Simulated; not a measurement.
Input (RPA@PBE/cc-pVQZ):

Input:
```yaml
crystal:
  periodic: [false, false, false]
  atoms:
    - {symbol: C, position_ang: [2.87429158, -0.09777124, -0.01762495]}
    - {symbol: C, position_ang: [1.55537185, 0.14536893, -0.76216808]}
    - {symbol: C, position_ang: [0.54118306, 0.82024351, 0.05729378]}
    - {symbol: C, position_ang: [-0.63078803, 0.61580104, 0.59996590]}
    - {symbol: C, position_ang: [-1.45485384, -0.64998523, 0.47511705]}
    - {symbol: C, position_ang: [-2.79848975, -0.39985671, -0.21277309]}
    - {symbol: H, position_ang: [2.71181115, -0.72370971, 0.86076203]}
    - {symbol: H, position_ang: [3.59649693, -0.59577657, -0.66666423]}
    - {symbol: H, position_ang: [3.30791042, 0.84499405, 0.31804702]}
    - {symbol: H, position_ang: [1.74977805, 0.73746961, -1.66241771]}
    - {symbol: H, position_ang: [1.15162194, -0.81637549, -1.11550110]}
    - {symbol: H, position_ang: [-1.09239636, 1.41162060, 1.18493130]}
    - {symbol: H, position_ang: [-1.63140288, -1.05367150, 1.47763384]}
    - {symbol: H, position_ang: [-0.89003281, -1.40716125, -0.07229168]}
    - {symbol: H, position_ang: [-3.37945431, 0.35213461, 0.32568793]}
    - {symbol: H, position_ang: [-2.65123060, -0.03787354, -1.23178088]}
    - {symbol: H, position_ang: [-3.39339088, -1.31445265, -0.25727010]}
basis:
  gaussian:
    orbitals: cc-pVQZ
hamiltonian:
  xc: pbe
magnetization: {spin_polarized: true, initial_magnetization: 1}
correlation: {method: rpa, electrons: outside_noble_gas}
```

Output:

```
Functional definition: PBE
integrals: 7.62 GiB planned
3800 factors; integrals over basis functions are off by at most 9.7e-4 eV
0.80 GiB of the device are held for the grids
9.67 GiB of device memory are held for the factors and their scratch space
mean field: 10.46 GiB planned
mean field evaluation 1: about -6370.8703 eV, gradient 6.7e1 eV
mean field evaluation 2: about -6370.8644 eV, gradient 6.7e1 eV
mean field evaluation 4: about -6391.8413 eV, gradient 1.4e1 eV
mean field evaluation 8: about -6392.8035 eV, gradient 2.0e-1 eV
mean field evaluation 16: about -6392.8037 eV, gradient 6.5e-4 eV
mean field -6392.80367886 eV, -234.9312020000 hartree, gradient 7.3e-6 eV, S^2 0.756847; 0 other end points of the search recorded, 0 dependent functions left out
6 core orbitals not correlated
reference -6355.79382421 eV, -233.5711149280 hartree; 18, 17 occupied and 636, 637 virtual orbitals, 3800 factors
Total energy: -6404.96788810 eV, -235.3782284444 hartree
```
